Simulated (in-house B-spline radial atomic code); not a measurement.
Ionisation energies with and without relativity, with size and susceptibility from the Dirac run. Dirac energy differences include first-order Breit, QED and recoil terms. NIST's values go from ground level to ground level; the uncertainty of those that are theory runs from under 0.1 % in few-electron ions to several per cent in heavy many-electron ones. Computed with a B-spline radial code for spherical atoms: non-relativistic Hartree-Fock and Dirac-Hartree-Fock, averages of the configuration (point nuclei without relativity, finite nuclei with it).

For ions that NIST doesn't list, the configuration is carried over from the isoelectronic series.

| ion | configuration | configuration after | ionisation non-relativistic (eV) | ionisation Dirac Breit and QED (eV) | tabulated value (eV) | tabulated kind | radius at density 0.001 (bohr) | diamagnetic susceptibility (10⁻⁶ cm³/mol) |
| --- | --- | --- | --- | --- | --- | --- | --- | --- |
| He+ | 1s1 | bare | 54.42 | 54.42 | 54.41777 | tabulated theory | 1.961 | -0.59392 |
| Ne+ | [He] 2s2 2p5 | [He] 2s2 2p4 | 41.05 | 41.02 | 40.96297 | measured | 2.578 | -5.346 |
| Ar+ | [Ne] 3s2 3p5 | [Ne] 3s2 3p4 | ? | ? | ? | measured | ? | ? |
| Kr+ | [Ar] 3d10 4s2 4p5 | [Ar] 3d10 4s2 4p4 | ? | ? | ? | measured | ? | ? |
| Xe+ | [Kr] 4d10 5s2 5p5 | [Kr] 4d10 5s2 5p4 | 20.80 | 20.87 | 20.975 | semi-empirical | 4.13 | -40.546 |
| Rn+ | [Xe] 4f14 5d10 6s2 6p5 | [Xe] 4f14 5d10 6s2 6p4 | 19.38 | 19.78 | 18.99 | tabulated theory | 4.285 | -51.631 |
| Og+ | [Rn] 5f14 6d10 7s2 7p5 | [Rn] 5f14 6d10 7s2 7p4 | 17.75 | 19.44 | - | - | 4.524 | -67.097 |

Problem. Fill in the row of Ar+.

Solution. ionisation non-relativistic (eV): 27.42; ionisation Dirac Breit and QED (eV): 27.40; tabulated value (eV): 27.62967; radius at density 0.001 (bohr): 3.427; diamagnetic susceptibility (10⁻⁶ cm³/mol): -15.935.

Problem. Fill in the row of Kr+.

Solution. ionisation non-relativistic (eV): 24.14; ionisation Dirac Breit and QED (eV): 24.15; tabulated value (eV): 24.35984; radius at density 0.001 (bohr): 3.73; diamagnetic susceptibility (10⁻⁶ cm³/mol): -25.059.

Cost: 26 timed runs behind this took 0.02 to 2.5 s of wall time each (median 0.17 s), on one thread (processor not recorded).
